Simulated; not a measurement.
C2H2FGaO2 (`OC1=[CH][Ga]([F])[O]1`). Total charge 0; spin multiplicity 1. The geometry is a stationary point of PBE0-D4/def2-TZVP. It is one conformer, not always the lowest.

```xyz
8

O     0.401   -0.400   -1.870
C     0.132   -0.108   -0.607
C    -0.155   -1.014    0.387
Ga   -0.313    0.469    1.506
F    -0.549    1.531    2.843
O     0.139    1.171   -0.271
H     0.561    0.436   -2.327
H    -0.216   -2.086    0.340
```

(1) What is the dipole moment at PBE/def2-TZVPP? (Estimate.)

(2) And with r2SCAN, B3LYP, ωB97M-V? (An estimate is asked.)

(3) Give the Mulliken charges with PBE, ωB97M-V, r2SCAN in def2-TZVPP. (An estimate is asked.)

Results:

(1) The calculation gave: 0.91 D, with components (0.13, -0.51, -0.74) D in this frame, pointing from negative to positive charge.

(2) Computed: r2SCAN 0.90 D, B3LYP 0.89 D, ωB97M-V 0.75 D.

(3) Computed: 
```json
{"atom": "O1", "PBE": "-0.22", "ωB97M-V": "-0.25", "r2SCAN": "-0.28"}
{"atom": "C2", "PBE": "0.33", "ωB97M-V": "0.41", "r2SCAN": "0.50"}
{"atom": "C3", "PBE": "-0.37", "ωB97M-V": "-0.46", "r2SCAN": "-0.51"}
{"atom": "Ga4", "PBE": "0.58", "ωB97M-V": "0.75", "r2SCAN": "0.74"}
{"atom": "F5", "PBE": "-0.27", "ωB97M-V": "-0.32", "r2SCAN": "-0.32"}
{"atom": "O6", "PBE": "-0.38", "ωB97M-V": "-0.46", "r2SCAN": "-0.47"}
{"atom": "H7", "PBE": "0.22", "ωB97M-V": "0.21", "r2SCAN": "0.23"}
{"atom": "H8", "PBE": "0.12", "ωB97M-V": "0.12", "r2SCAN": "0.11"}
```

B3LYP here is the variant with VWN-RPA as its local correlation; programs differ in this.

Wall-clock times of runs on this molecule (8 atoms): PBE0-D4/def2-TZVPP single point, 3.3 s; B97M-V/def2-TZVPP single point, 7.5 s; wB97M-V/def2-TZVPP single point, 10 s; PBE0-D4/def2-TZVP relaxation, 36 s; PBE0-D4/def2-TZVP vibrational analysis, 2 min. They ran on 4 threads of Arm Neoverse V2. The hosts were shared, so the times are rough. The program was a development build.
